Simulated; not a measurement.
Species: Po72+. Configuration: [Ne] 3s2.

All-electron calculation, Dirac Kohn-Sham, PBE, spin-unpolarised, spherical densities, point nucleus. Program: a radial shooting solver on a logarithmic mesh with Libxc functionals.

Energy parts (hartree):
total: -15444.6062
kinetic: 19001.9193
electron-nucleus: -35398.1495
Hartree: 1125.8141
exchange-correlation: -174.1901

Orbitals (lengths in bohr, moments of r in powers of bohr; r(90%) holds 90 % of the orbital's charge):
orbital  occ.  eigenvalue (hartree)  r(90%)      <r^2>
1s1/2       2             -3671.199  0.0285  0.0003346
2s1/2       2             -852.7859   0.100   0.004873
2p1/2       2             -832.3594  0.0872   0.003404
2p3/2       4             -739.2945  0.0987   0.004509
3s1/2       2             -349.7582   0.226    0.02741
3p1/2       0             -342.5649   0.216    0.02428
3p3/2       0             -317.0384   0.233    0.02867
4s1/2       0             -188.0124   0.406    0.09311

The highest occupied level is 3s1/2 at -9517.4 eV. For comparison, the ionisation energy in NIST's Atomic Spectra Database is 9550 eV (theoretical). In exact Kohn-Sham theory the highest level is minus the ionisation energy; the functional's error, spin-orbit coupling or QED terms that a run lacks, the filling of open shells and the uncertainty of a tabulated value can all part the two. Summed over all electrons, <r^2> = 0.09009 bohr^2, which gives a Langevin (diamagnetic) susceptibility term of -0.0714 x 10^-6 cm^3/mol. The density falls to 0.001 e/bohr^3 at r = 0.45 bohr.

Run time: the run behind this took 0.05 s of wall time on one thread of Arm Neoverse V2. The host was shared, so the time is rough.
